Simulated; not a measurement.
A set of 12 reactions (ligand exchange), with CCSD(T)/CBS values in kJ/mol:

```
                                                                       reaction      ΔE
                        `[SiH3][O][InH][Cl]` + HBr → `[SiH3][O][InH][Br]` + HCl   -20.0
                         `[SiH3][O][InH][Cl]` + HI → `[Cl][InH][I]` + `O[SiH3]`   -95.3
                        `F[SiH]([SiH3])[GeH3]` + H–F → `F[SiH](F)[SiH3]` + GeH₄  -130.6
`[SiH3][O][InH][Cl]` + `[OH][GaH][OH]` → `[OH][GaH][O][SiH3]` + `[OH][InH][Cl]`    -0.2
  `O[SiH2]N[SiH](F)F` + `N[SiH2][SiH3]` → `O[SiH2]N[SiH2][SiH3]` + `N[SiH](F)F`    -4.0
                           `[SiH3][SiH](Cl)Br` + NH₃ → `N[SiH]([SiH3])Cl` + HBr    38.3
                                  `C[BH][SnH2][Cl]` + HI → `CBI` + `[Cl][SnH3]`   -80.5
                         `F[SiH2][S][GeH3]` + CH₃OH → `CO[SiH2][S][GeH3]` + H–F    38.2
                      `F[CH2][AlH][GaH2]` + H₂S → `[SH][GaH2]` + `F[CH2][AlH2]`   -76.6
                                   `N[Si]1(F)CN1` + HCl → `N[Si]1(Cl)CN1` + H–F    37.9
        `O[SiH2]C[SiH2]F` + `N[Si](O)(F)F` → `O[SiH2]N[Si](O)(F)F` + `C[SiH2]F`   -67.9
                                   `N[Si](F)(F)Br` + NH₃ → `N[Si](N)(F)F` + HBr    14.3
```

Program: an electronic-structure code. Geometries: PBE0-D4/def2-TZVP. ΔE: electronic, gas phase. CCSD(T)/CBS adds triple-zeta CCSD(T) − MP2 to the extrapolated MP2 energy (def2 sets, frozen cores). This one scheme is used for every species. Functionals use def2-TZVPP. B3LYP here is the variant with VWN-RPA as its local correlation; programs differ in this. Elements past krypton have def2 core potentials. For Br, Ga, Ge, I, In, Sn outer-core shells are correlated without core-valence functions, which leaves a few kJ/mol of doubt a bond. Scalar relativity is left out up to krypton. One conformer a species, not always the lowest.

Question: Give the mean, mean absolute and largest difference (level minus CCSD(T)/CBS, kJ/mol) for: r2SCAN-D4, PBE0-D4, ωB97X-V, ωB97M-V, B2PLYP, PBE, r2SCAN, PBE0, B3LYP, SCS-MP2/def2-TZVPP, CCSD/def2-TZVPP, HF/def2-QZVPP, SCS-MP2/def2-QZVPP, MP2/CBS(def2). (An estimate is asked.)

Answer: the program gave:
```csv
level,mean,mean absolute,largest
r2SCAN-D4,-0.4,2.4,5.4
PBE0-D4,0.5,3.5,11.1
ωB97X-V,-0.1,2.7,-7.1
ωB97M-V,-0.7,2.4,-7.9
B2PLYP,-0.8,4.4,-12.3
PBE,2.8,4.5,10.0
r2SCAN,-0.2,3.0,7.7
PBE0,0.9,3.7,-10.3
B3LYP,0.4,5.6,13.8
SCS-MP2/def2-TZVPP,-1.6,3.8,-12.2
CCSD/def2-TZVPP,-0.2,3.6,7.7
HF/def2-QZVPP,-3.4,10.6,-37.7
SCS-MP2/def2-QZVPP,-1.6,2.9,-11.8
MP2/CBS(def2),-2.2,4.0,-9.8
```

The largest T1 diagnostic in the set is 0.015, for `[OH][InH][Cl]` (customary mark 0.02).

CCSD(T)/CBS is a level of theory with its own doubt, and the functionals carry their triple-zeta basis error, so these figures describe this set and don't rank the functionals.

Wall-clock times of runs on species here (2 to 14 atoms): PBE0-D4/def2-TZVPP single point (39 runs), 0.15 to 12 s each on 2 to 4 threads, plus one NVIDIA H100 GPU for 3 of the runs; B97M-V/def2-TZVPP single point (35 runs), 0.45 to 23 s each on 2 to 4 threads; wB97M-V/def2-TZVPP single point (39 runs), 0.55 to 32 s each on 2 to 4 threads, plus one NVIDIA H100 GPU for 3 of the runs; CCSD(T)/def2-QZVPP single point (10 runs), 0.75 to 87 s each on 2 threads, plus one NVIDIA H100 GPU for 2 of the runs; CCSD(T)/def2-TZVPP single point (39 runs), 0.25 s to 5 min each on 2 to 4 threads, plus one NVIDIA H100 GPU for 6 of the runs; PBE0-D4/def2-TZVP vibrational analysis (34 runs), 1.2 s to 6.4 min each on 2 to 4 threads. They ran on various AMD EPYC, Arm Neoverse and Intel Xeon processors (where recorded). Some hosts and some GPUs were shared, so the times are rough. The program was a development build.
